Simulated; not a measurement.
Removal energies from the fermium ion Fm8+, [Hg] 5f9 6p3, by Delta-SCF beside the eigenvalue of the level emptied. Method: non-relativistic Kohn-Sham, PBE, spin-polarised, spherical densities, point nucleus; computed with a radial shooting solver on a logarithmic mesh with Libxc functionals. Open shells are filled with parallel spins first.

removed from         final configuration  Delta-SCF (eV)  -eigenvalue (eV)
6p                          [Hg] 5f9 6p2          131.49            124.05
5f                          [Hg] 5f8 6p3          136.37            125.82
6s            [Xe] 4f14 5d10 5f9 6s1 6p3          146.19            138.65
5d             [Xe] 4f14 5d9 5f9 6s2 6p3          269.33            257.31

Time and hardware: 5 timed runs behind this needed 0.18 to 0.19 s of wall time each (median 0.19 s), on one thread (processor not recorded).
